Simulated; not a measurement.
Two structures of C2H6O2Si, closed shell, reached by relaxing down either side of one saddle point (PBE0-D4/def2-TZVP). Energies are electronic, without zero-point energy. Basis: def2-TZVPP and def2-QZVPP; cores frozen in the correlated methods. Extrapolation: Hartree–Fock as exp(−7.88 √X), correlation as X^−2.97. First:

```
atom    x (Å)    y (Å)    z (Å)
 Si1  -0.8775  -0.8856  -0.7127
  C2   0.7104  -0.9814   0.2726
  H3  -1.9362  -1.7238  -0.0894
  H4  -0.6621  -1.3577  -2.1063
  H5  -1.3753   0.5165  -0.7727
  O6   0.9499   2.6570  -0.3078
  C7   0.3394   2.4827   0.6592
  O8  -0.2669   2.3089   1.6288
  H9   1.0734  -2.0106   0.3159
 H10   1.4906  -0.3690  -0.1852
 H11   0.5543  -0.6368   1.2974
```

Second:

| atom | x (Å) | y (Å) | z (Å) |
| --- | --- | --- | --- |
| Si1 | -1.3475 | -0.1523 | -1.0131 |
| C2 | 1.1821 | -0.3520 | 0.7684 |
| H3 | -1.8238 | -1.2221 | -0.0999 |
| H4 | -0.4347 | -0.7440 | -2.0241 |
| H5 | -2.4876 | 0.5204 | -1.6690 |
| O6 | -0.5657 | 1.0364 | -0.1535 |
| C7 | 0.5349 | 0.9967 | 0.6337 |
| O8 | 0.9272 | 1.9902 | 1.1640 |
| H9 | 1.4861 | -0.7272 | -0.2126 |
| H10 | 2.0532 | -0.2749 | 1.4138 |
| H11 | 0.4758 | -1.0709 | 1.1923 |

(1) Which bonds change from the first to the second?

(2) Give the saddle point's structure and its height above each. (Judge from chemistry; the value comes from the calculation.)

No T1 diagnostic of these runs exceeds 0.017.

Results:

(1) CH₆Si ([CH3][SiH3]) + CO₂ → C₂H₆O₂Si (CC(=O)O[SiH3]); bonds formed: Si1–O6, C2–C7; bonds broken: Si1–C2.

(2) Computed: 266.4 kJ/mol above the first and 297.6 kJ/mol above the second (CCSD(T) at an estimated basis limit (MP2 extrapolated from triple and quadruple zeta, plus CCSD(T) − MP2 in triple zeta)).
```
11
angstrom
Si -0.8682 -0.2796 -0.7909
C 0.7133 -0.5008 0.6234
H -1.3298 -1.6129 -0.2820
H -0.3253 -0.5524 -2.1377
H -2.1243 0.5041 -0.7004
O 0.0290 1.5163 -0.7852
C 0.3835 1.3513 0.3848
O 0.6173 1.9175 1.3845
H 0.8895 -1.3472 -0.0581
H 1.7299 -0.1406 0.8047
H 0.2852 -0.8553 1.5568
```

Labels in which every atom is bracketed show which atoms are joined, not bond orders.

For scale, one of the runs: CCSD(T)/def2-TZVPP, 250 basis functions, launched by `dft run in.yaml --threads 4 --pin off --events-out ev --progress --plain --max-ram 9574MiB`. Hardware: 4 CPU threads of an Arm Neoverse V1, shared host. Wall time 3 min; peak host memory 5.5 GiB.
